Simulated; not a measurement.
Ho, 67 electrons, occupied as [Kr] 4d10 4f11 5s2 5p4 6s2 5d2 (not the ground configuration).

Calculated with a radial shooting solver on a logarithmic mesh with Libxc functionals: scalar-relativistic Kohn-Sham, AM05, spin-polarised, spherical densities, finite nucleus; open shells are filled with parallel spins first (spin-orbit coupling, left out, can overturn this in heavy ions); Fermi nuclear charge, rms radius 5.2022 fm.

Energy parts (hartree):
part                       energy
total                 -12605.6621
kinetic                13627.4814
electron-nucleus      -30886.1449
Hartree                 4915.3906
exchange-correlation    -262.3891

Orbitals (lengths in bohr, moments of r in powers of bohr):
1s up: occ. 1; eigenvalue (hartree) -2037.627; <r^2> 0.0005889
1s down: occ. 1; eigenvalue (hartree) -2037.621; <r^2> 0.0005889
2s up: occ. 1; eigenvalue (hartree) -341.0505; <r^2> 0.009180
2s down: occ. 1; eigenvalue (hartree) -341.0433; <r^2> 0.009180
2p up: occ. 3; eigenvalue (hartree) -302.2963; <r^2> 0.007445
2p down: occ. 3; eigenvalue (hartree) -302.2885; <r^2> 0.007445
3s up: occ. 1; eigenvalue (hartree) -76.31444; <r^2> 0.06050
3s down: occ. 1; eigenvalue (hartree) -76.26427; <r^2> 0.06046
3p up: occ. 3; eigenvalue (hartree) -64.46862; <r^2> 0.06081
3p down: occ. 3; eigenvalue (hartree) -64.41802; <r^2> 0.06076
3d up: occ. 5; eigenvalue (hartree) -49.40563; <r^2> 0.05078
3d down: occ. 5; eigenvalue (hartree) -49.36487; <r^2> 0.05072
4s up: occ. 1; eigenvalue (hartree) -15.25251; <r^2> 0.3046
4s down: occ. 1; eigenvalue (hartree) -15.14987; <r^2> 0.3045
4p up: occ. 3; eigenvalue (hartree) -11.35379; <r^2> 0.3452
4p down: occ. 3; eigenvalue (hartree) -11.25182; <r^2> 0.3451
4d up: occ. 5; eigenvalue (hartree) -6.08578; <r^2> 0.4144
4d down: occ. 5; eigenvalue (hartree) -5.98197; <r^2> 0.4136
4f up: occ. 7; eigenvalue (hartree) -0.35998; <r^2> 0.8995
4f down: occ. 4; eigenvalue (hartree) -0.24430; <r^2> 0.9062
5s up: occ. 1; eigenvalue (hartree) -2.08970; <r^2> 1.788
5s down: occ. 1; eigenvalue (hartree) -1.95217; <r^2> 1.792
5p up: occ. 3; eigenvalue (hartree) -1.16334; <r^2> 2.483
5p down: occ. 1; eigenvalue (hartree) -1.02742; <r^2> 2.530
5d up: occ. 2; eigenvalue (hartree) -0.14116; <r^2> 7.471
5d down: occ. 0; eigenvalue (hartree) -0.05610; <r^2> 12.29
6s up: occ. 1; eigenvalue (hartree) -0.18355; <r^2> 14.71
6s down: occ. 1; eigenvalue (hartree) -0.14595; <r^2> 17.52
6p up: occ. 0; eigenvalue (hartree) -0.05404; <r^2> 30.92
6p down: occ. 0; eigenvalue (hartree) -0.04114; <r^2> 37.94

The highest occupied level is 5d up at -3.841 eV. Summed over all electrons, <r^2> = 78.53 bohr^2, which gives a Langevin (diamagnetic) susceptibility term of -62.2 x 10^-6 cm^3/mol. The electron density at the nucleus is 8.45e+05 e/bohr^3 (large components only). The density falls to 0.001 e/bohr^3 at r = 5.13 bohr.

The calculation behind this took 0.44 s of wall time on one thread (processor not recorded).
